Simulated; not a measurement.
C₆H₅CuF₃N⁺, that is Cu(py)(CF3) with one electron fewer. Charge 1, multiplicity 2. Geometry PBE-D4/def2-SVP, that of the neutral singlet; atoms count from 1.

| atom | x (Å) | y (Å) | z (Å) |
| --- | --- | --- | --- |
| Cu1 | -1.478 | -0.166 | 1.079 |
| N2 | 0.065 | 0.005 | -0.051 |
| C3 | 0.647 | -1.088 | -0.602 |
| C4 | 1.771 | -1.003 | -1.428 |
| C5 | 2.322 | 0.258 | -1.700 |
| C6 | 1.721 | 1.391 | -1.131 |
| C7 | 0.598 | 1.224 | -0.314 |
| H8 | 0.184 | -2.058 | -0.364 |
| H9 | 2.206 | -1.920 | -1.851 |
| H10 | 3.207 | 0.357 | -2.347 |
| H11 | 2.114 | 2.401 | -1.314 |
| H12 | 0.096 | 2.086 | 0.151 |
| C13 | -3.029 | -0.336 | 2.221 |
| F14 | -4.228 | -0.311 | 1.541 |
| F15 | -3.136 | 0.666 | 3.162 |
| F16 | -3.059 | -1.507 | 2.948 |

Estimate the Mulliken populations from the PBE0/def2-TZVP orbitals of the program.


| atom | charge (e) | spin (α − β) | d electrons |
| --- | --- | --- | --- |
| Cu1 | 0.16 | 0.79 | 9.62 |
| N2 | 0.01 | -0.03 | – |
| C3 | 0.00 | -0.01 | – |
| C4 | -0.10 | 0.00 | – |
| C5 | -0.09 | 0.00 | – |
| C6 | -0.10 | 0.00 | – |
| C7 | 0.00 | -0.01 | – |
| H8 | 0.18 | 0.00 | – |
| H9 | 0.19 | 0.00 | – |
| H10 | 0.19 | 0.00 | – |
| H11 | 0.19 | 0.00 | – |
| H12 | 0.18 | 0.00 | – |
| C13 | 0.53 | 0.10 | – |
| F14 | -0.12 | 0.05 | – |
| F15 | -0.12 | 0.05 | – |
| F16 | -0.12 | 0.05 | – |
Mulliken values and Mayer orders depend strongly on the basis.

Where does the spin sit?

Summed by element: Cu 0.79, N -0.03, C 0.09, H 0.00, F 0.16, of 1 unpaired in all. Largest on single atoms: Cu1 0.79, C13 0.10, F14 0.05.

And the Mayer bond orders between bonded heavy atoms (over 0.3)?

Cu1–N2 0.74 (1.92 Å); Cu1–C13 0.75 (1.93 Å); N2–C3 1.29 (1.36 Å); N2–C7 1.29 (1.36 Å); C3–C4 1.48 (1.40 Å); C4–C5 1.44 (1.40 Å); C5–C6 1.44 (1.40 Å); C6–C7 1.48 (1.40 Å); C13–F14 1.14 (1.38 Å); C13–F15 1.12 (1.38 Å); C13–F16 1.12 (1.38 Å).
